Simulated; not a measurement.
Valence configurations of neutral uranium (all share [Rn]). All-electron calculation, Dirac Kohn-Sham, LDA (Slater exchange, Perdew-Wang correlation), spin-unpolarised, spherical densities, finite nucleus; open shells are shared between the two j in proportion to 2j + 1; Fermi nuclear charge, rms radius 5.8571 fm. Program: a radial shooting solver on a logarithmic mesh with Libxc functionals. Energies are relative to 5f3 6d1 7s2; eigenvalues in eV.

| valence | E (eV) | e(5f5/2) | e(5f7/2) | e(6d3/2) | e(6d5/2) | e(7p1/2) |
|---|---|---|---|---|---|---|
| 5f3 6d1 7s2 | 0.000 | -3.863 | -3.031 | -2.794 | -2.297 | - |
| 5f3 7s2 7p1 | 1.605 | -6.210 | -5.363 | - | - | -2.601 |
| 5f3 6d2 7s1 | 1.978 | -3.086 | -2.261 | -2.329 | -1.873 | - |
| 5f4 6d1 7s1 | 2.292 | -0.898 | -0.165 | -1.766 | -1.399 | - |
| 5f3 6d3 | 4.084 | -2.504 | -1.686 | -1.998 | -1.577 | - |
| 5f2 6d1 7s2 7p1 | 4.301 | -9.412 | -8.482 | -5.441 | -4.747 | -2.777 |
| 5f2.5 6d3 7p0.5 | 4.968 | -4.699 | -3.832 | -2.976 | -2.469 | -1.887 |
| 5f4 6d1 7p1 | 5.072 | -1.994 | -1.252 | -2.695 | -2.285 | -2.081 |
| 5f1 6d3 7s2 | 6.321 | -10.214 | -9.212 | -4.458 | -3.741 | - |
| 5f1 6d2 7s2 7p1 | 9.399 | -12.864 | -11.853 | -6.393 | -5.588 | -2.920 |

NIST lists [Rn] 5f3 6d1 7s2 as the ground configuration; this level of theory agrees among the configurations tried. The energies are those of spherical spin-averaged densities, not of single terms.

Run times: 10 timed runs behind this took 0.24 to 0.41 s of wall time each (median 0.28 s), on one thread (processor not recorded).
